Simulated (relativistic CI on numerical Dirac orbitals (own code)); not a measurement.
## Th XXIX: computed level list

Calculated at this level of theory: Dirac-Coulomb-Breit CI, separate exchange-only KLI orbitals for each configuration, model QED, unscaled Slater integrals (own radial code, finite nucleus).

Configuration list (outside the closed core [Kr] 4d10): 4f¹⁴5s², 4f¹⁴5s5p, 4f¹⁴5s5d, 4f¹⁴5s5f, 4f¹³5s²5p, 4f¹⁴5p5d, 4f¹⁴5s5g, 4f¹³5s²5d, 4f¹⁴5s6s, 4f¹⁴5p5g, 4f¹⁴5s6p, 4f¹⁴5d5f, 4f¹³5s²5f, 4f¹³5s²6s, 4f¹⁴5s6d, 4f¹³5s²6p, 4f¹⁴5p², 4f¹³5p³, 4f¹³5p²5d, 4f¹⁴5d², 4f¹³5p5d², 4f¹³5d³, 4f¹⁴5f², 4f¹³5p5f², 4f¹³5d5f², 4f¹⁴5p5f, 4f¹³5p²5f, 4f¹³5p5d5f, 4f¹⁴5g², 4f¹³5p5g², 4f¹³5d5g², 4f¹⁴5d5g, 4f¹³5p5d5g, 4f¹³5d²5g. Double excitations out of closed p, d and f shells are left out; levels of such configurations are missing from the list, as are those of other unlisted configurations, and high levels can miss mixing partners. These lack a partner that the ground configuration has and come out too high: 4f¹³5s²6s, 4f¹³5s²6p, 4f¹³5s²5f.

```csv
No.,Configuration,Term,J,E (cm⁻¹),%,Landé g,jj configuration (%)
1,4f¹⁴5s²,¹S,0,0,99,,closed (99)
2,4f¹⁴5s5p,³P°,0,452331,100,,5s 5p1/2 (100)
3,4f¹⁴5s5p,³P°,1,489505,76,1.378,5s 5p1/2 (99)
4,4f¹⁴5s5p,³P°,2,952792,100,1.498,5s 5p3/2 (100)
5,4f¹⁴5p²,³P,0,1031421,70,,5p1/2^2 (99)
6,4f¹⁴5s5p,¹P°,1,1037159,76,1.118,5s 5p3/2 (98)
7,4f¹³5s²5p,³D,3,1426849,58,1.208,4f7/2^7 5p1/2 (100)
8,4f¹³5s²5p,³G,4,1430939,43,1.075,4f7/2^7 5p1/2 (100)
9,4f¹⁴5p²,³P,1,1495416,100,1.499,5p1/2 5p3/2 (100)
10,4f¹⁴5p²,¹D,2,1503085,61,1.156,5p1/2 5p3/2 (94)
11,4f¹³5s²5p,³G,3,1505236,75,0.815,4f5/2^5 4f7/2^8 5p1/2 (100)
12,4f¹³5s²5p,³F,2,1515471,41,0.903,4f5/2^5 4f7/2^8 5p1/2 (97)
13,4f¹⁴5s5d,³D,1,1786047,100,0.497,5s 5d3/2 (100)
14,4f¹⁴5s5d,³D,2,1800878,79,1.140,5s 5d3/2 (92)
15,4f¹⁴5s5d,³D,3,1877891,99,1.330,5s 5d5/2 (99)
16,4f¹⁴5s5d,¹D,2,1899496,57,1.112,5s 5d5/2 (74)
17,4f¹³5s²5p,³G,5,1924904,99,1.196,4f7/2^7 5p3/2 (99)
18,4f¹³5s²5p,¹D,2,1931090,48,1.074,4f7/2^7 5p3/2 (92)
19,4f¹³5s²5p,¹F,3,1939150,43,1.134,4f7/2^7 5p3/2 (99)
20,4f¹³5s²5p,³F,4,1948989,72,1.178,4f7/2^7 5p3/2 (99)
21,4f¹³5s²5p,³D,1,1993719,99,0.492,4f5/2^5 4f7/2^8 5p3/2 (99)
22,4f¹³5s²5p,³G,4,2008611,53,1.035,4f5/2^5 4f7/2^8 5p3/2 (99)
23,4f¹³5s²5p,³F,2,2017956,56,0.859,4f5/2^5 4f7/2^8 5p3/2 (96)
24,4f¹³5s²5p,³F,3,2025491,49,0.993,4f5/2^5 4f7/2^8 5p3/2 (99)
25,4f¹⁴5p²,³P,2,2026736,46,1.230,5p3/2^2 (80)
26,4f¹⁴5p²,¹S,0,2050343,70,,5p3/2^2 (99)
27,4f¹⁴5p5d,³F°,2,2270639,76,0.755,5p1/2 5d3/2 (100)
28,4f¹⁴5p5d,³D°,1,2349272,54,0.820,5p1/2 5d3/2 (99)
29,4f¹⁴5p5d,³F°,3,2404779,56,1.111,5p1/2 5d5/2 (97)
30,4f¹⁴5p5d,³P°,2,2405448,47,1.279,5p1/2 5d5/2 (100)
31,4f¹³5s²5d,³P°,2,2754921,68,1.371,4f7/2^7 5d3/2 (97)
32,4f¹³5s²5d,³H°,5,2767028,51,1.030,4f7/2^7 5d3/2 (99)
33,4f¹³5s²5d,³F°,3,2778055,42,1.154,4f7/2^7 5d3/2 (98)
34,4f¹³5s²5d,³G°,4,2784010,44,1.070,4f7/2^7 5d3/2 (99)
35,4f¹⁴5p5d,³F°,3,2788123,32,1.064,5p3/2 5d3/2 (70)
36,4f¹⁴5p5d,³D°,2,2795452,45,1.008,5p3/2 5d3/2 (91)
37,4f¹⁴5p5d,³P°,0,2814046,100,,5p3/2 5d3/2 (100)
38,4f¹⁴5p5d,³P°,1,2820911,64,1.152,5p3/2 5d3/2 (98)
39,4f¹⁴5p5d,³F°,4,2833289,70,1.246,5p3/2 5d5/2 (70)
40,4f¹³5s²5d,³P°,1,2841537,60,1.102,4f5/2^5 4f7/2^8 5d3/2 (64)
41,4f¹³5s²5d,³H°,4,2843284,85,0.839,4f5/2^5 4f7/2^8 5d3/2 (96)
42,4f¹³5s²5d,³F°,2,2851236,60,0.856,4f5/2^5 4f7/2^8 5d3/2 (86)
43,4f¹³5s²5d,³H°,6,2855055,99,1.163,4f7/2^7 5d5/2 (99)
44,4f¹³5s²5d,¹D°,2,2860241,75,1.086,4f7/2^7 5d5/2 (89)
45,4f¹³5s²5d,³G°,3,2865340,70,0.871,4f5/2^5 4f7/2^8 5d3/2 (91)
```

Energies count from the lowest computed level; ° marks odd parity. Filled j subshells are mostly left out of the jj labels.

The mean weight of the leading LS term, summed over parents, in these 45 levels is 68 %, and that of the leading jj configuration (from the same eigenvectors) 95 %, so jj coupling describes them better and the LS labels are nominal.

At this charge energies of transitions that change n are usually good to better than 1 %, and those within a shell (Δn = 0) to a few per cent.

LS names give the leading component of a level, which can be under half, so a name can repeat, a term be missing and a line seem to break the LS rules.

The run behind this took 8.3 s (wall time) on one thread of AMD EPYC 9B45 (Zen 5). The host was shared with other jobs.
